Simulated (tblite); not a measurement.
C6H2NS (doublet state).
SMILES with atom numbers: `[CH:1]#[C:2][C:3](=[S:4])[C:5]#[C:6][CH:7]=[N:8]` (hydrogens: H9 on C1; H10 on C7)

A start from a force field or distance geometry was refined with tblite 0.8.0, GFN2-xTB geometry optimisation, gas phase. Values at the start:

```json
{"coordinate": "C1≡C2", "start": "1.225 Å"}
{"coordinate": "C1–H9", "start": "1.059 Å"}
{"coordinate": "C2–C3", "start": "1.434 Å"}
{"coordinate": "C3=S4", "start": "1.655 Å"}
{"coordinate": "C3–C5", "start": "1.434 Å"}
{"coordinate": "C5≡C6", "start": "1.214 Å"}
{"coordinate": "C6–C7", "start": "1.441 Å"}
{"coordinate": "C7=N8", "start": "1.278 Å"}
{"coordinate": "C7–H10", "start": "1.093 Å"}
{"coordinate": "C1–C2–C3", "start": "177.5°"}
{"coordinate": "C2–C3–S4", "start": "115.5°"}
{"coordinate": "C2–C3–C5", "start": "123.5°"}
{"coordinate": "C3–C5–C6", "start": "179.0°"}
{"coordinate": "S4–C3–C5", "start": "121.0°"}
{"coordinate": "C5–C6–C7", "start": "179.0°"}
{"coordinate": "C6–C7–N8", "start": "121.5°"}
```

Q: How do these coordinates change at the GFN2-xTB level?

A: 
```
coordinate  GFN2-xTB (Å or °)  change
     C7=N8              1.229  -0.049
     C3–C5              1.402  -0.032
     C2–C3              1.404  -0.030
     C1≡C2              1.204  -0.021
     C6–C7              1.421  -0.020
    C7–H10              1.104  +0.011
     C1–H9              1.050  -0.009
     C3=S4              1.649  -0.006
     C5≡C6              1.211  -0.003
  C2–C3–S4              121.8    +6.3
  C2–C3–C5              117.3    -6.2
  C6–C7–N8              127.6    +6.1
  C3–C5–C6              176.2    -2.8
  C5–C6–C7              177.3    -1.7
  C1–C2–C3              177.4    -0.1
  S4–C3–C5              121.0     0.0
```

The energy falls by 5.3 kcal/mol over 30 L-BFGS steps, the largest force on an atom goes from 3.01 to 0.008 eV/Å, and the atoms move by 0.080 Å rms after alignment. The bond that changes most is C7=N8 (ends: carbon bonded to C, N and H; nitrogen bonded to C), which shortens by 0.049 Å. Bonds longer at the end by more than 0.005 Å: 1 of 9; shorter: 7. Rotational constants go from 3059, 840.3, 660.6 to 3051, 870.3, 678.6 MHz.

GFN2-xTB frequencies show an imaginary mode (30i cm⁻¹), so the point is no minimum at that level. 2 starts were optimised and ended at 0.00 and 0.04 kcal/mol (GFN2-xTB); the lowest of these is shown.

The numbers are calculated, not measured.

Wall-clock times with 10 atoms in the input: GFN2-xTB geometry optimisation, 0.14 s; GFN2-xTB harmonic vibrations run, 0.23 s. They ran on one thread of Arm Neoverse V2. Each time covers all that its run computed. The hosts were shared with other jobs.
